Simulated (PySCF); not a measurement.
B(Cl)2(SeH) (BCl2HSe), SMILES ClB(Cl)[SeH]. Atoms are numbered in the order given.

```xyz
5

B     -0.0048     0.5141     0.0000
Cl     1.5472     1.3426     0.0000
Cl    -1.4931     1.4498     0.0000
Se     0.0163    -1.4254     0.0000
H     -1.4511    -1.5768     0.0000
```
Charge 0, spin multiplicity 1.

Coordinates come from a B3LYP-D3(BJ)/def2-SVP optimisation. The values are those of a single conformer.

Calculation: PBE/def2-TZVPD run with PySCF.

Mulliken values depend strongly on the basis, most of all with diffuse functions as here. ESP charges are fitted to the potential on shells at 1.4 to 2.0 van der Waals radii. Atomic charges (e):

```json
[
 {"atom": "B1", "Mulliken": "0.53", "meta-Löwdin": "-0.07", "ESP fit": "-0.02", "IAO": "-0.08"},
 {"atom": "Cl2", "Mulliken": "-0.22", "meta-Löwdin": "-0.04", "ESP fit": "0.00", "IAO": "-0.03"},
 {"atom": "Cl3", "Mulliken": "-0.22", "meta-Löwdin": "-0.04", "ESP fit": "-0.04", "IAO": "-0.03"},
 {"atom": "Se4", "Mulliken": "-0.24", "meta-Löwdin": "0.05", "ESP fit": "-0.06", "IAO": "0.07"},
 {"atom": "H5", "Mulliken": "0.15", "meta-Löwdin": "0.08", "ESP fit": "0.13", "IAO": "0.08"}
]
```
